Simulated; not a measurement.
All-electron atom: Np XXIII in [Xe] 4f14 5d2 6d1 (not the ground configuration).

Method: Dirac Kohn-Sham, BLYP, spin-unpolarised, spherical densities, point nucleus; open shells fill j = l - 1/2 first; computed with a radial shooting solver on a logarithmic mesh with Libxc functionals.

Energy parts (eV):
| part | energy |
|---|---|
| total | -780917.77 |
| kinetic | 965556.88 |
| electron-nucleus | -1986448.24 |
| Hartree | 252742.46 |
| exchange-correlation | -12768.87 |

Orbitals (lengths in bohr, moments of r in powers of bohr; <r^-3> diverges for s and p1/2; r(90%) holds 90 % of the orbital's charge):
\begin{tabular}{lrrrrrr}
orbital & occ. & eigenvalue (eV) & <r^-3> & <1/r> & r(90%) & <r^2> \\ \hline
1s1/2 & 2 & -119476.8 & - & 125.6 & 0.0249 & 0.0002533 \\
2s1/2 & 2 & -22832.63 & - & 31.79 & 0.0880 & 0.003727 \\
2p1/2 & 2 & -22037.77 & - & 31.66 & 0.0762 & 0.002564 \\
2p3/2 & 4 & -17993.95 & 36760 & 23.08 & 0.0899 & 0.003728 \\
3s1/2 & 2 & -6168.712 & - & 11.55 & 0.214 & 0.02410 \\
3p1/2 & 2 & -5809.152 & - & 11.44 & 0.206 & 0.02163 \\
3p3/2 & 4 & -4873.316 & 9176 & 9.166 & 0.231 & 0.02773 \\
3d3/2 & 4 & -4309.663 & 1636 & 9.071 & 0.207 & 0.02077 \\
3d5/2 & 6 & -4120.871 & 1251 & 8.618 & 0.214 & 0.02238 \\
4s1/2 & 2 & -1955.113 & - & 4.967 & 0.449 & 0.1109 \\
4p1/2 & 2 & -1792.666 & - & 4.852 & 0.451 & 0.1104 \\
4p3/2 & 4 & -1545.070 & 2461 & 4.073 & 0.501 & 0.1370 \\
4d3/2 & 4 & -1287.914 & 414.0 & 3.900 & 0.507 & 0.1353 \\
4d5/2 & 6 & -1242.232 & 308.4 & 3.743 & 0.522 & 0.1436 \\
4f5/2 & 6 & -904.2676 & 77.45 & 3.493 & 0.523 & 0.1338 \\
4f7/2 & 8 & -892.0598 & 72.46 & 3.435 & 0.530 & 0.1376 \\
5s1/2 & 2 & -797.9341 & - & 2.317 & 0.877 & 0.4370 \\
5p1/2 & 2 & -731.3126 & - & 2.223 & 0.906 & 0.4628 \\
5p3/2 & 4 & -662.3868 & 701.6 & 1.957 & 0.988 & 0.5529 \\
5d3/2 & 2 & -560.0897 & 109.9 & 1.806 & 1.06 & 0.6247 \\
5d5/2 & 0 & -548.0005 & 82.65 & 1.755 & 1.08 & 0.6528 \\
6d3/2 & 1 & -326.2096 & 45.32 & 1.047 & 1.82 & 1.916 \\
6d5/2 & 0 & -321.2061 & 34.36 & 1.026 & 1.85 & 1.980 \\
\end{tabular}

The highest occupied level is 6d3/2 at -326.21 eV. The configuration is held as typed, so some empty levels lie below it. The density falls to 0.001 e/bohr^3 at r = 2.25 bohr.

Cost: the run behind this took 0.24 s on one thread (processor not recorded).
